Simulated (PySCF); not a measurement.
Cost against size for one kind of job: PySCF 2.14.0, PBE0-D3(BJ)/def2-SVP geometry optimisation, gas phase, def2 core potentials past Kr; work: geometry optimisation from a GFN2-xTB start. Hardware: an Arm Neoverse V2 with one thread, on a shared host. Other jobs ran on the host; a repeat could differ by tens of per cent or more.

| species (SMILES) | atoms | electrons | basis functions | SCF cycles | gradient evaluations | wall time |
| --- | --- | --- | --- | --- | --- | --- |
| [F][Cd] (doublet state) | 2 | 57 | 45 | 45 | 6 | ? |
| [I][Sn][I] | 3 | 156 | 78 | 46 | 9 | ? |
| [O]=[V-](=[O])([F])[F] | 5 | 58 | 87 | 41 | 5 | ? |
| C=C/C=C\C(F)=C(F)F | 14 | 68 | 151 | 72 | 10 | 98 s |
| COP(=O)(OC)OC | 17 | 74 | 161 | 46 | 7 | 74 s |
| C=CC[Si@H]([SiH3])O[SiH3] | 19 | 80 | 170 | 133 | 21 | 4.8 min |
| C=C/C=C\c1cc(F)cs1 | 17 | 80 | 179 | 43 | 6 | 91 s |
| Cc1c([NH3+])cnn1C(C)C | 24 | 76 | 210 | 87 | 13 | 5.0 min |

Q: Estimate the withheld figures.

A: `[F][Cd]`: 4.6 s; `[I][Sn][I]`: 38 s; `[O]=[V-](=[O])([F])[F]`: 11 s.

Q: With all rows, how does the wall time grow with the number of basis functions N?

A: A straight line through log(time) against log(N) has slope 2.5 between N = 45 and 210, and the rows scatter about it by a factor of about 1.9 (standard error of the fit). This is a fit to these rows, whose iteration counts differ, not the method's formal scaling.
